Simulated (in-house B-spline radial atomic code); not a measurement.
Pa⁸⁺. Computed with a B-spline radial atomic code. Model: all-electron spherical atom, spin shells full or empty, radial basis limit, no spin-orbit coupling, Breit or QED, empty-state partial waves extrapolated as (l+1/2)^-4, RPA, G0W0 and static COHSEX of the highest shell as one setting changes (uncorrelated shells keep exact exchange).

Without the two-electron picture change, core correlation of heavy ions comes too large.

Given: element Pa; charge 8; filled core Xe; hamiltonian one-electron scalar X2C; mean-field start PBE; highest l of empty states 9; nuclear rms radius 5.6995 fm; highest mean-field shell 6p up.

Shell: 4f 7 7, 5d 5 5, 6s 1 1, 6p 3 0 (electrons up and down).

```json
{"lowest nl shells left uncorrelated": "0", "RPA correlation energy (hartree)": "-7.7028", "G0W0 level (eV)": "-118.46", "G0W0 minus most complete (meV)": "0", "COHSEX level (eV)": "-121.08", "linearised minus solved G0W0 (meV)": "-81.8"}
{"lowest nl shells left uncorrelated": "1", "RPA correlation energy (hartree)": "-7.4191", "G0W0 level (eV)": "-118.46", "G0W0 minus most complete (meV)": "0.4", "COHSEX level (eV)": "-121.08", "linearised minus solved G0W0 (meV)": "-81.8"}
{"lowest nl shells left uncorrelated": "2", "RPA correlation energy (hartree)": "-7.1943", "G0W0 level (eV)": "-118.46", "G0W0 minus most complete (meV)": "0.4", "COHSEX level (eV)": "-121.08", "linearised minus solved G0W0 (meV)": "-81.8"}
{"lowest nl shells left uncorrelated": "3", "RPA correlation energy (hartree)": "-6.5472", "G0W0 level (eV)": "-118.45", "G0W0 minus most complete (meV)": "1.3", "COHSEX level (eV)": "-121.08", "linearised minus solved G0W0 (meV)": "-81.8"}
{"lowest nl shells left uncorrelated": "4", "RPA correlation energy (hartree)": "-6.3427", "G0W0 level (eV)": "-118.45", "G0W0 minus most complete (meV)": "0.9", "COHSEX level (eV)": "-121.08", "linearised minus solved G0W0 (meV)": "-81.8"}
{"lowest nl shells left uncorrelated": "5", "RPA correlation energy (hartree)": "?", "G0W0 level (eV)": "?", "G0W0 minus most complete (meV)": "?", "COHSEX level (eV)": "?", "linearised minus solved G0W0 (meV)": "?"}
{"lowest nl shells left uncorrelated": "6", "RPA correlation energy (hartree)": "?", "G0W0 level (eV)": "?", "G0W0 minus most complete (meV)": "?", "COHSEX level (eV)": "?", "linearised minus solved G0W0 (meV)": "?"}
{"lowest nl shells left uncorrelated": "7", "RPA correlation energy (hartree)": "-4.4422", "G0W0 level (eV)": "-118.46", "G0W0 minus most complete (meV)": "0.5", "COHSEX level (eV)": "-121.08", "linearised minus solved G0W0 (meV)": "-81.8"}
{"lowest nl shells left uncorrelated": "8", "RPA correlation energy (hartree)": "-3.8718", "G0W0 level (eV)": "-118.49", "G0W0 minus most complete (meV)": "-30.9", "COHSEX level (eV)": "-121.15", "linearised minus solved G0W0 (meV)": "-82.9"}
{"lowest nl shells left uncorrelated": "9", "RPA correlation energy (hartree)": "-2.8869", "G0W0 level (eV)": "-118.46", "G0W0 minus most complete (meV)": "-0.4", "COHSEX level (eV)": "-121.09", "linearised minus solved G0W0 (meV)": "-81.7"}
{"lowest nl shells left uncorrelated": "10", "RPA correlation energy (hartree)": "-1.4603", "G0W0 level (eV)": "-118.35", "G0W0 minus most complete (meV)": "110", "COHSEX level (eV)": "-120.88", "linearised minus solved G0W0 (meV)": "-77.9"}
{"lowest nl shells left uncorrelated": "11", "RPA correlation energy (hartree)": "-1.3255", "G0W0 level (eV)": "-118.35", "G0W0 minus most complete (meV)": "110.1", "COHSEX level (eV)": "-120.89", "linearised minus solved G0W0 (meV)": "-77.8"}
{"lowest nl shells left uncorrelated": "12", "RPA correlation energy (hartree)": "-0.90912", "G0W0 level (eV)": "-118.33", "G0W0 minus most complete (meV)": "128.3", "COHSEX level (eV)": "-120.86", "linearised minus solved G0W0 (meV)": "-79"}
{"lowest nl shells left uncorrelated": "13", "RPA correlation energy (hartree)": "-0.16837", "G0W0 level (eV)": "-117.88", "G0W0 minus most complete (meV)": "577", "COHSEX level (eV)": "-120.02", "linearised minus solved G0W0 (meV)": "-71.5"}
{"lowest nl shells left uncorrelated": "14", "RPA correlation energy (hartree)": "-0.067771", "G0W0 level (eV)": "-117.93", "G0W0 minus most complete (meV)": "529.2", "COHSEX level (eV)": "-119.76", "linearised minus solved G0W0 (meV)": "-80"}
```

Q: What follows for lowest nl shells left uncorrelated = 6?

A: RPA correlation energy -4.6299 hartree; G0W0 level -118.45 eV; G0W0 minus most complete 5.3 meV; COHSEX level -121.07 eV; linearised minus solved G0W0 -81.6 meV.

Q: What follows for lowest nl shells left uncorrelated = 5?

A: RPA correlation energy -5.7045 hartree; G0W0 level -118.46 eV; G0W0 minus most complete -4 meV; COHSEX level -121.09 eV; linearised minus solved G0W0 -82 meV.

Time and hardware: 13 timed runs behind this took 1.9 to 12 s of wall time each (median 6.5 s), on one thread of Intel Xeon Platinum 8488C (Sapphire Rapids). The hosts were shared with other jobs, which can slow a run.
